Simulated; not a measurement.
Species: Ts I. Configuration: [Rn] 5f14 6d9 7s2 7p6 (a chosen configuration; the ground configuration is not known).

All-electron calculation, scalar-relativistic Kohn-Sham, BLYP, spin-polarised, spherical densities, finite nucleus; open shells are filled with parallel spins first (spin-orbit coupling, left out, can overturn this in heavy ions); Fermi nuclear charge, rms radius 6.13 fm (estimated from 0.836 A^(1/3) + 0.57 fm). Program: a radial shooting solver on a logarithmic mesh with Libxc functionals.

Energy parts (eV):
total: -1439196.99
kinetic: 1989146.04
electron-nucleus: -3909998.16
Hartree: 501925.99
exchange-correlation: -20270.86

Orbitals (lengths in bohr, moments of r in powers of bohr; r(max) is where P^2 peaks; r(90%) holds 90 % of the orbital's charge):
orbital  occ.  eigenvalue (eV)   <1/r>  r(90%)       <r>    r(max)
1s up       1        -217295.9   211.7  0.0173  0.008966  0.004617
1s down     1        -217295.9   211.7  0.0173  0.008966  0.004617
2s up       1        -45282.56   49.91  0.0601   0.03774   0.03127
2s down     1        -45282.50   49.91  0.0601   0.03774   0.03127
2p up       3        -32830.05   33.37  0.0647   0.03920   0.02996
2p down     3        -32829.98   33.38  0.0647   0.03920   0.02996
3s up       1        -12283.52   17.51   0.147   0.09922   0.09150
3s down     1        -12283.49   17.51   0.147   0.09922   0.09150
3p up       3        -8983.228   13.09   0.166    0.1105    0.1018
3p down     3        -8983.199   13.09   0.166    0.1105    0.1018
3d up       5        -7167.461   11.66   0.159    0.1026   0.08481
3d down     5        -7167.412   11.66   0.159    0.1026   0.08482
4s up       1        -3603.120   7.610   0.303    0.2115    0.2033
4s down     1        -3603.062   7.610   0.303    0.2115    0.2033
4p up       3        -2537.725   5.985   0.348    0.2416    0.2319
4p down     3        -2537.676   5.985   0.348    0.2416    0.2319
4d up       5        -1848.613   5.322   0.367    0.2499    0.2351
4d down     5        -1848.555   5.322   0.367    0.2499    0.2351
4f up       7        -1233.474   4.944   0.358    0.2361    0.1973
4f down     7        -1233.418   4.944   0.358    0.2361    0.1973
5s up       1        -989.8799   3.623   0.582    0.4141    0.4030
5s down     1        -989.7565   3.623   0.582    0.4141    0.4030
5p up       3        -630.8548   2.892   0.685    0.4852    0.4683
5p down     3        -630.7446   2.892   0.685    0.4852    0.4683
5d up       5        -375.2050   2.478   0.781    0.5439    0.5135
5d down     5        -375.0958   2.478   0.780    0.5438    0.5136
6s up       1        -210.7337   1.696    1.15    0.8209    0.7829
6s down     1        -210.3882   1.698    1.15    0.8202    0.7825
5f up       7        -144.7336   2.068   0.930    0.6249    0.5553
5f down     7        -144.5724   2.069   0.929    0.6245    0.5553
6p up       3        -107.4087   1.302    1.44     1.021    0.9528
6p down     3        -106.8068   1.304    1.44     1.020    0.9519
6d up       5         -34.6742  0.9764    1.93     1.328     1.172
6d down     4         -34.0146  0.9751    1.94     1.331     1.172
7s up       1         -26.6851  0.7108    2.61     1.830     1.653
7s down     1         -26.2866  0.7070    2.62     1.837     1.657
7p up       3          -6.9265  0.4626    4.06     2.739     2.296
7p down     3          -6.8140  0.4592    4.08     2.756     2.307

The highest occupied level is 7p down at -6.814 eV. The electron density at the nucleus is 6.52e+07 e/bohr^3 (large components only). Summed over all electrons, <r^2> = 99.64 bohr^2, which gives a Langevin (diamagnetic) susceptibility term of -78.9 x 10^-6 cm^3/mol. Spin moment in Bohr magnetons: 1.

Timing: the calculation behind this needed 0.45 s on one thread (processor not recorded).
